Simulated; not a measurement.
Question: U VII, 86 electrons, occupied as [Rn] (the NIST ground configuration). Calculated with a radial shooting solver on a logarithmic mesh with Libxc functionals: Dirac Kohn-Sham, PBEsol, spin-unpolarised, spherical densities, point nucleus. Some entries of the table are withheld. Estimate them.

orbital  occ.  eigenvalue (Ry)  <r> (bohr)  <r^2> (bohr^2)
1s1/2       2        -8516.500     0.01364       0.0002614
2s1/2       2        -1595.033     0.05650        0.003854
2p1/2       2        -1537.909         (1)        0.002657
2p3/2       4        -1256.583         (2)        0.003823
3s1/2       2        -406.8291      0.1471         0.02494
3p1/2       2        -380.9472      0.1383         0.02241
3p3/2       4        -316.1285      0.1567         0.02854
3d3/2       4        -275.2800      0.1351         0.02142
3d5/2       6        -262.1356      0.1405         0.02305
4s1/2       2        -107.7914      0.3199          0.1157
4p1/2       2        -96.15273      0.3183          0.1155
4p3/2       4        -79.23805      0.3549          0.1431
4d3/2       4        -60.74298      0.3516          0.1425
4d5/2       6        -57.63341      0.3626          0.1513
4f5/2       6        -33.33289      0.3518          0.1450
4f7/2       8        -32.52206      0.3572          0.1494
5s1/2       2        -28.22796      0.6658          0.4955
5p1/2       2        -23.70078      0.6922          0.5378
5p3/2       4        -19.65215      0.7693          0.6637
5d3/2       4        -12.99968         (3)          0.8297
5d5/2       6        -12.38635         (4)          0.8808
6s1/2       2         -8.39664       1.395           2.162
6p1/2       2         -6.94956       1.514           2.552
6p3/2       4         -6.09808       1.675           3.118
5f5/2       0         -5.29858       1.202           1.681
5f7/2       0         -5.21232       1.220           1.732
6d3/2       0         -4.19031       2.037           4.628
6d5/2       0         -4.08017       2.088           4.862
7s1/2       0         -3.63262       2.704           8.082

Answer: 
(1) 2p1/2 <r> (bohr): 0.04577
(2) 2p3/2 <r> (bohr): 0.05600
(3) 5d3/2 <r> (bohr): 0.8558
(4) 5d5/2 <r> (bohr): 0.8819

Cost: the run behind this took 0.27 s on one thread (processor not recorded).
